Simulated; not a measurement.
Reactions of `C#CBF`.

Calculated with an electronic-structure code (gas phase, PBE0-D4/def2-TZVP geometries, no zero-point term in ΔE). CCSD(T)/CBS is the MP2 limit (def2-TZVPP, def2-QZVPP) plus CCSD(T) − MP2 in def2-TZVPP, frozen cores. This one scheme is used for every species. Double bonds are as drawn, so ΔE can hold a change between cis and trans. For As, Br outer-core shells are correlated without core-valence functions, which leaves a few kJ/mol of doubt a bond. Scalar relativity is left out up to krypton. Each species was taken in one conformer, which may not be the lowest. Close contacts that the SMILES don't draw, and that count in the energies: N···B 1.97 Å in `B/C=N\BF`.

(1) Order these by ΔE at CCSD(T)/CBS, lowest first. (Estimate.)
A. `C#CBF` + `OC(F)(F)F` → `FBOC(F)(F)F` + `C#C`
B. `C#CBF` + `B/C=N/C` → `B/C=N\BF` + `C#CC`
C. `C#CBF` + `O[SiH2][SiH3]` → `FBO[SiH2][SiH3]` + `C#C`
D. `C#CBF` + `[AsH3]` → `FB[AsH2]` + `C#C`
E. `C#CBF` + `N[SiH3]` → `C#CN[SiH3]` + `BF`
F. `C#CBF` + `O[SiH](O)/C=C\[SiH2]F` → `C#CB(F)F` + `O[SiH](O)/C=C/[SiH3]`
G. `C#CBF` + `FB([SiH3])Br` → `FBB([SiH3])Br` + `C#CF`
H. `C#CBF` + `CBF` → `C#CB(C)F` + `BF`

Largest T1 diagnostic: 0.016, for `B/C=N\BF`.

Results:

(1) C (-1.10 eV), A (-0.84 eV), B (-0.72 eV), F (-0.09 eV), H (+0.01 eV), D (+0.37 eV), E (+1.07 eV), G (+3.61 eV).

Wall times of runs on species here: PBE0-D4/def2-TZVP vibrational analysis (19 runs), 2.1 s to 3 min each. They ran on 2 to 4 threads of various AMD EPYC, Arm Neoverse and Intel Xeon processors (where recorded). Some shared hosts; development build.
